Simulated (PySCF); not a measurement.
Cards and structures have been mixed up. Pair them.

Structures:
1. `C(c1c(nnc(n1)C)C)#N`
2. `CC(C)[C@@]1(C)CC[S@](=O)C1`
3. `[C@H]1(OC1)CO`
4. `[C@]1(CC)(CCOC=C1F)C#CC`
5. `C1=C\C=C/C=C\C=C/1`

Card P (geometry GFN2-xTB):
- Rotational constants A, B, C: 2.394, 1.147, 0.784 GHz
- Static isotropic polarisability (wB97X-D/def2-SVPD): 94.7 au
- Dipole moment (wB97X-D/def2-SVPD): 1.37 D
- Point group: C1
- Lowest triplet excitation (Tamm–Dancoff) (TDA wB97X-D/def2-SVPD): 2.22 eV

Card Q (geometry PBE0-D3(BJ)/def2-SVP):
- Rotational constants A, B, C: 2.702, 2.697, 1.523 GHz
- Static isotropic polarisability (CAM-B3LYP/def2-SVPD): 92.1 au
- Largest of the computed one-bond spin–spin couplings (means over like bonds) (B3LYP/pcJ-1, spin–dipole term left out): 13C–1H +162.6 (×8), 13C–13C +70.4 (×8) Hz
- Strongest line among the 10 lowest singlet transitions (TDDFT CAM-B3LYP/def2-SVPD): S4/S5/S6 at 6.29 eV (197 nm, f = 0.689 summed over these states)
- 13C chemical shifts (computed TMS as zero) by class (GIAO PBE0/pcSseg-1): 142.9 (8 C) ppm

Card R (geometry PBE0-D3(BJ)/def2-SVP):
- Rotational constants A, B, C: 2.187, 0.748, 0.684 GHz
- Dipole moment (PBE/pcSseg-1): 4.03 D
- 13C chemical shifts (computed TMS as zero) by class (GIAO PBE/pcSseg-1): 70.8 (1 C), 66.2 (1 C), 55.0 (1 C), 46.3 (1 C), 44.9 (1 C), 21.0 (1 C), 20.3 (1 C), 16.1 (1 C) ppm
- HOMO energy (PBE/pcSseg-1): -4.97 eV
- Point group: C1
- Isotropic shieldings of nuclei other than C and H, by class (GIAO PBE/pcSseg-1): 195 (1 O), 106 (1 S) ppm

Card S (geometry PBE0-D3(BJ)/def2-SVP):
- Rotational constants A, B, C: 13.991, 3.500, 3.134 GHz
- Static isotropic polarisability (B3LYP/def2-SVPD): 45.0 au
- Point group: C1
- Core binding energies (ΔSCF SCAN, pcX-2 on the ionised atom, pcseg-1 elsewhere, spin-free X2C): C1s 292.4, C1s 292.5, C1s 292.5, O1s 538.7, O1s 538.9 eV
- Vertical ionisation energy (ΔSCF B3LYP/def2-SVPD): 10.11 eV

Card T (geometry PBE0-D3(BJ)/def2-SVP):
* Rotational constants A, B, C: 1.055, 0.710, 0.642 GHz
* Static isotropic polarisability (B3LYP/def2-SVPD): 121.4 au
* Isotropic shieldings of nuclei other than C and H, by class (GIAO PBE0/pcSseg-1): 251 (1 O), 352 (1 F) ppm
* Dipole moment (B3LYP/def2-SVPD): 2.24 D
* Point group: C1
* Largest of the computed one-bond spin–spin couplings (means over like bonds) (B3LYP/pcJ-1, spin–dipole term left out for some pairs): 19F–13C -314.0, 13C–1H +194.9, 13C–1H +154.1, 13C–1H +148.5, 13C–1H +139.4, 13C–1H +138.7, 13C–1H +137.7 (×3), 13C–1H +134.8 Hz

Each SMILES stands for a single optimised conformer of the isolated species, non-relativistic unless stated; the electronic structure was computed with PySCF and density fitting. NMR classes are plain means over equivalent atoms (diastereotopic ones count apart unless rotation or inversion swaps them), as if these changed places fast.

Problem. Which card belongs to which structure?

Solution. P = 1, Q = 5, R = 2, S = 3, T = 4. What ties each card to its structure:
- 1 (card P), C6H6N4, monoisotopic mass 134.1 u, 10 heavy atoms: an asymmetric top with C = 0.784 GHz; polarisability 94.7 au for 70 electrons; dipole 1.37 D.
- 2 (card R), C8H16OS, monoisotopic mass 160.1 u, 10 heavy atoms: 8 C in 8 classes; the least shielded carbon (70.8 ppm) is an sp3 carbon bound to sulfur; an asymmetric top with C = 0.684 GHz; dipole 4.03 D.
- 3 (card S), C3H6O2, monoisotopic mass 74.0 u, 5 heavy atoms: core lines of C and O; an asymmetric top with C = 3.134 GHz, the highest such constant on the cards; polarisability 45.0 au for 40 electrons.
- 4 (card T), C10H13FO, monoisotopic mass 168.1 u, 12 heavy atoms: an asymmetric top with C = 0.642 GHz, the lowest such constant on the cards; polarisability 121.4 au for 90 electrons; dipole 2.24 D.
- 5 (card Q), C8H8, monoisotopic mass 104.1 u, 8 heavy atoms: 8 C in 1 class; an oblate symmetric top (constants that symmetry makes equal differ by optimisation noise) with C = 1.523 GHz; polarisability 92.1 au for 56 electrons.

Run times: 14 timed runs behind this (inputs of 11 to 26 atoms) needed 12 s to 5.4 min of wall time each (median 72 s), on 1 to 2 threads of various AMD EPYC, Arm Neoverse and Intel Xeon processors (where recorded). For example: TDDFT CAM-B3LYP/def2-SVPD (16 atoms), 53 s on one thread; PBE0/pcSseg-1 NMR shielding (2 runs, 16 to 25 atoms), 12 s to 2.2 min each on 1 to 2 threads; TDDFT wB97X-D/def2-SVPD (16 atoms), 87 s on one thread; TDDFT B3LYP/def2-SVPD (2 runs, 11 to 25 atoms), 57 s to 3.2 min each on 1 to 2 threads; PBE0-D3(BJ)/def2-SVP geometry optimisation (4 runs, 11 to 26 atoms), 24 s to 4.9 min each on 1 to 2 threads; B3LYP/pcJ-1 indirect spin-spin coupling (2 runs, 16 to 25 atoms), 34 s to 5.4 min each on 1 to 2 threads. This isn't a like-for-like benchmark. Some hosts were shared with other jobs.
